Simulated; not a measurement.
Reactions of H7PSi2, SMILES `[SiH3]P[SiH3]`.

Isolated molecules relaxed with PBE0-D4/def2-TZVP; ΔE leaves out vibrations. CBS: MP2 limit from def2 TZ/QZ plus the TZ coupled-cluster correction, frozen cores. This one scheme is used for every species. Double bonds are as drawn, so ΔE can hold a change between cis and trans. DFT in def2-TZVPP. def2 core potentials past Kr. For Br, Ga, Ge, Sn outer-core shells are correlated without core-valence functions, which leaves a few kJ/mol of doubt a bond. Scalar relativity is left out up to krypton. Each species was taken in one conformer, which may not be the lowest.

```json
{"reaction": "`[SiH3]P[SiH3]` + `[F][AlH][SH]` → `[F][AlH][S][SiH3]` + `[SiH3]P`", "ωB97X-V (eV)": "-0.33", "CCSD/CBS(def2) (eV)": "-0.34", "MP2/CBS(def2) (eV)": "-0.35", "PBE0-D4 (eV)": "-0.29", "CCSD(T)/CBS(def2) (eV)": "-0.33"}
{"reaction": "`[SiH3]P[SiH3]` + `NC(O)(F)F` → `NC(F)(F)O[SiH3]` + `[SiH3]P`", "ωB97X-V (eV)": "-0.60", "CCSD/CBS(def2) (eV)": "-0.61", "MP2/CBS(def2) (eV)": "-0.57", "PBE0-D4 (eV)": "-0.42", "CCSD(T)/CBS(def2) (eV)": "-0.58"}
{"reaction": "`[SiH3]P[SiH3]` + `[OH][SnH3]` → `[SiH3][O][SnH3]` + `[SiH3]P`", "ωB97X-V (eV)": "-0.80", "CCSD/CBS(def2) (eV)": "-0.85", "MP2/CBS(def2) (eV)": "-0.80", "PBE0-D4 (eV)": "-0.64", "CCSD(T)/CBS(def2) (eV)": "-0.80"}
{"reaction": "`[SiH3]P[SiH3]` + `C=NC=N` → `C=N/C=N/[SiH3]` + `[SiH3]P`", "ωB97X-V (eV)": "-0.13", "CCSD/CBS(def2) (eV)": "-0.12", "MP2/CBS(def2) (eV)": "-0.13", "PBE0-D4 (eV)": "-0.02", "CCSD(T)/CBS(def2) (eV)": "-0.09"}
{"reaction": "`[SiH3]P[SiH3]` + `[OH][GeH2][SiH3]` → `[SiH3][O][GeH2][SiH3]` + `[SiH3]P`", "ωB97X-V (eV)": "-0.78", "CCSD/CBS(def2) (eV)": "-0.82", "MP2/CBS(def2) (eV)": "-0.77", "PBE0-D4 (eV)": "-0.62", "CCSD(T)/CBS(def2) (eV)": "-0.78"}
{"reaction": "`[SiH3]P[SiH3]` + `C#[C][GeH3]` → `C#[C][GeH2][SiH3]` + `[SiH3]P`", "ωB97X-V (eV)": "0.10", "CCSD/CBS(def2) (eV)": "0.09", "MP2/CBS(def2) (eV)": "0.15", "PBE0-D4 (eV)": "0.11", "CCSD(T)/CBS(def2) (eV)": "0.11"}
{"reaction": "`[SiH3]P[SiH3]` + `C=C[Si](N)(O)Cl` → `C=C[Si](N)(Cl)O[SiH3]` + `[SiH3]P`", "ωB97X-V (eV)": "-0.83", "CCSD/CBS(def2) (eV)": "-0.87", "MP2/CBS(def2) (eV)": "-0.81", "PBE0-D4 (eV)": "-0.67", "CCSD(T)/CBS(def2) (eV)": "-0.82"}
{"reaction": "`[SiH3]P[SiH3]` + `NBS` → `[SiH3]NBS` + `[SiH3]P`", "ωB97X-V (eV)": "-0.14", "CCSD/CBS(def2) (eV)": "-0.18", "MP2/CBS(def2) (eV)": "-0.15", "PBE0-D4 (eV)": "-0.03", "CCSD(T)/CBS(def2) (eV)": "-0.15"}
{"reaction": "`[SiH3]P[SiH3]` + `B/C=C/O` → `B/C=C/O[SiH3]` + `[SiH3]P`", "ωB97X-V (eV)": "-0.44", "CCSD/CBS(def2) (eV)": "-0.49", "MP2/CBS(def2) (eV)": "-0.45", "PBE0-D4 (eV)": "-0.28", "CCSD(T)/CBS(def2) (eV)": "-0.45"}
{"reaction": "`[SiH3]P[SiH3]` + `[OH][Ga]([OH])[Br]` → `[OH][Ga]([Br])[O][SiH3]` + `[SiH3]P`", "ωB97X-V (eV)": "-0.73", "CCSD/CBS(def2) (eV)": "-0.77", "MP2/CBS(def2) (eV)": "-0.71", "PBE0-D4 (eV)": "-0.58", "CCSD(T)/CBS(def2) (eV)": "-0.72"}
```

Largest T1 diagnostic: 0.015, for `C=N/C=N/[SiH3]`.

Wall-clock times of runs on species here (5 to 15 atoms): PBE0-D4/def2-TZVPP single point (22 runs), 0.8 to 8.5 s each on 2 to 4 threads, plus one NVIDIA H100 GPU for 2 of the runs; wB97X-V/def2-TZVPP single point (22 runs), 1.9 to 16 s each on 2 to 4 threads, plus one NVIDIA H100 GPU for 2 of the runs; PBE0-D4/def2-TZVP relaxation (22 runs), 5.5 s to 2.7 min each on 2 to 4 threads, plus one NVIDIA H100 GPU for 3 of the runs; CCSD(T)/def2-TZVPP single point (22 runs), 2.2 s to 3.5 min each on 2 to 4 threads, plus one NVIDIA H100 GPU for 4 of the runs; PBE0-D4/def2-TZVP vibrational analysis (14 runs), 21 s to 3 min each on 2 to 4 threads, plus one NVIDIA H100 GPU for one of the runs. They ran on various AMD EPYC and Arm Neoverse processors (where recorded). Some hosts and some GPUs were shared with other jobs. The program was a development build.
